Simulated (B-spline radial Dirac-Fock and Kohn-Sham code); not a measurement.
Magnetic form factor of the 5f shell of No⁹⁺

System: No⁹⁺, configuration [Rn] 5f7.

Model: configuration-average Dirac-Fock orbitals. Program: a radial atomic solver. ⟨j_K⟩ is the integral of the 5f radial density with the spherical Bessel function j_K(4πsr), s = sin θ/λ.

Hund's rules give S = 7/2, L = 0, J = 7/2 for 5f7, so g = 2.000, and the dipole approximation is F = ⟨j0⟩ + C₂⟨j2⟩ with C₂ = (2 − g)/g = 0.000.

```
s (Å⁻¹)     ⟨j0⟩     ⟨j2⟩    ⟨j4⟩    ⟨j6⟩  F (dipole)
      0   1.0000   0.0000  0.0000  0.0000      1.0000
   0.05   0.9843   0.0063  0.0000  0.0000      0.9843
    0.1   0.9386   0.0242  0.0002  0.0000      0.9386
   0.15   0.8670   0.0516  0.0011  0.0000      0.8670
    0.2   0.7754   0.0852  0.0033  0.0001      0.7754
   0.25   0.6710   0.1210  0.0074  0.0003      0.6710
    0.3   0.5611   0.1555  0.0139  0.0008      0.5611
   0.35   0.4523   0.1854  0.0227  0.0017      0.4523
    0.4   0.3503   0.2084  0.0337  0.0034      0.3503
   0.45   0.2588   0.2234  0.0463  0.0058      0.2588
    0.5   0.1804   0.2299  0.0598  0.0092      0.1804
    0.6   0.0656   0.2203  0.0861  0.0187      0.0656
    0.7   0.0020   0.1886  0.1067  0.0312      0.0020
    0.8  -0.0233   0.1464  0.1183  0.0447     -0.0233
    0.9  -0.0244   0.1033  0.1201  0.0573     -0.0244
      1  -0.0133   0.0656  0.1137  0.0673     -0.0133
    1.1   0.0018   0.0361  0.1013  0.0736      0.0018
    1.2   0.0159   0.0154  0.0856  0.0762      0.0159
    1.4   0.0334  -0.0039  0.0527  0.0712      0.0334
    1.6   0.0361  -0.0045  0.0260  0.0578      0.0361
```

Radial moments of the shell: ⟨r²⟩ = 0.8582, ⟨r⁴⟩ = 1.188, ⟨r⁶⟩ = 2.469 in powers of bohr.

Values without a named source are computed, but for edge energies of neutral atoms, which are taken from tables.
